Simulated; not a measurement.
Geometry optimisation, DFT r2SCAN-D3(BJ), scalar-relativistic, plane waves, PAW.

The input (input.yaml):

```yaml
crystal:
  lattice:
    - [5.973961, 0.0, 0.0]
    - [0.0, 5.973961, 0.0]
    - [0.0, 0.0, 5.973961]
  atoms:
    - { symbol: O, position: [0.2819504, 0.7703428, 0.8093701] }
    - { symbol: H, position: [0.3339757, 0.8759834, 0.6979253] }
    - { symbol: H, position: [0.2611037, 0.8607081, 0.9423589] }
    - { symbol: O, position: [0.8833306, 0.5170142, 1.0156424] }
    - { symbol: H, position: [0.9194406, 0.6006823, 0.8815447] }
    - { symbol: H, position: [0.8491271, 0.3682393, 0.9610287] }
    - { symbol: O, position: [0.1281633, 0.1059022, 0.4504494] }
    - { symbol: H, position: [0.1853661, 0.1383, 0.3022445] }
    - { symbol: H, position: [-0.0267487, 0.0655524, 0.4247457] }
    - { symbol: O, position: [0.5708354, 0.1828873, 0.3594821] }
    - { symbol: H, position: [0.512505, 0.3070886, 0.2731218] }
    - { symbol: H, position: [0.5426436, 0.0534501, 0.2660063] }
    - { symbol: Na, position: [0.7213958, 0.6327355, 0.5087366] }
    - { symbol: Cl, position: [0.6794061, 0.9746351, 0.9332237] }
basis:
  ecutwfc: 500.0
kpoints:
  mp_grid: { grid: [1, 1, 1] }
hamiltonian:
  xc: r2scan
  dispersion: d3bj
scf:
  occupations: { method: fermi_dirac, width: 0.02 }
  lower_state_search: "off"
relax:
  f_tol: 0.3
  max_steps: 15
  adjacent_minimum: "off"
output:
  write_density: true
  write_potential: true
  elf: true
  volumetric_format: npy
```

Launched with:

```bash
$ dft run input.yaml --threads 1 --pin off --max-ram 3072MiB --backend cpu --events-out ev --progress --plain --runs-dir out
```

Task: Where does it end, and by what steps?

Result: It did not converge within its limit. The force dipped under the threshold on the way, but the program's further checks kept it going. Limits of this set-up: coarse k mesh. After 15 steps the energy has fallen by 3.022 eV; Na13 moved furthest, 1.72 Å. Joined: O1–Na13, O4–Na13.

```
step  energy less start (eV)  largest force component (eV/Å)  accepted
   0                  0.0000                           1.092       yes
   1                 -0.5688                           1.074       yes
   2                 -0.9927                           1.198       yes
   3                 -1.3762                           1.058       yes
   4                 -1.6934                           0.793       yes
   5                 -1.9181                           0.851       yes
   6                 -2.0960                           0.655       yes
   7                 -2.2632                           1.076       yes
   8                 -2.4287                           0.709       yes
   9                 -2.5672                           0.265       yes
  10                 -2.5672                           0.264       yes
  11                 -2.6491                           0.972       yes
  12                 -2.7574                           0.756       yes
  13                 -2.8620                           0.464       yes
  14                 -2.9628                           0.315       yes
  15                 -3.0219                           0.365       yes
```

```xyz
14
Lattice="5.9740 0.0000 0.0000 0.0000 5.9740 0.0000 0.0000 0.0000 5.9740" Properties=species:S:1:pos:R:3
O 1.528 4.178 4.585
H 1.074 4.714 3.900
H 2.127 4.856 4.965
O 5.247 2.927 5.636
H 6.062 3.428 5.441
H 5.449 1.984 5.569
O 0.319 0.018 2.895
H 0.815 0.829 2.734
H -0.491 0.303 3.362
O 3.709 2.215 1.891
H 4.240 2.697 1.236
H 3.622 1.336 1.481
Na 3.392 2.784 4.096
Cl 3.784 6.283 4.933
```

Run time: 4.6 min on 1 thread of Arm Neoverse V1, with other jobs on the host, peak memory 0.69 GiB.
